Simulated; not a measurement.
Basis sets compared for trans-[CrF2(en)2]+ (C₄H₁₆CrF₂N₄⁺). Charge 1, multiplicity 4. Geometry PBE-D4/def2-SVP. The program on 8 threads of Arm Neoverse V2 on a shared host; times are rough, and most runs start from earlier orbitals.

```xyz
27

Cr    0.0001    0.0005   -0.0007
F    -0.2268    0.9047   -1.5856
F     0.2267   -0.9038    1.5844
N     1.5301   -1.0992   -0.9294
C     1.0158   -2.4694   -1.1735
C    -0.4228   -2.3593   -1.6628
N    -1.1995   -1.5947   -0.6560
H     1.6894   -0.5995   -1.8192
H     2.4216   -1.1331   -0.4158
H     1.6379   -3.0318   -1.9012
H     1.0506   -3.0097   -0.2049
H    -0.4618   -1.7854   -2.6116
H    -0.8523   -3.3653   -1.8541
H    -1.3528   -2.1560    0.1975
H    -2.1187   -1.3272   -1.0343
N    -1.5477    1.1693    0.8061
C    -0.9348    2.1476    1.7382
C     0.3421    2.6798    1.1002
N     1.2170    1.5257    0.7774
H    -1.9538    1.6453   -0.0158
H    -2.2973    0.6425    1.2754
H    -1.6249    2.9794    1.9929
H    -0.6966    1.6025    2.6749
H     0.1080    3.1910    0.1435
H     0.8397    3.4148    1.7674
H     1.6154    1.1118    1.6358
H     1.9952    1.8195    0.1711
```

```json
{"level": "PBE-D4/def2-SVP", "functions": "251", "energy (Eh)": "-1623.7898", "HOMO (eV)": "-7.83", "LUMO (eV)": "-5.92", "wall time": "6.5 s"}
{"level": "PBE0-D4/def2-SVP", "functions": "251", "energy (Eh)": "-1623.8465", "HOMO (eV)": "-10.66", "LUMO (eV)": "-4.62", "wall time": "11 s"}
```

(1) Estimate the rows for PBE-D4/def2-TZVP (with forces), PBE0-D4/def2-TZVP.

## Answers

(1) 
```csv
level,functions,energy (Eh),HOMO (eV),LUMO (eV),wall time
PBE-D4/def2-TZVP (with forces),451,-1624.6071,-7.95,-6.00,15 s
PBE0-D4/def2-TZVP,451,-1624.6547,-10.72,-4.51,37 s
```
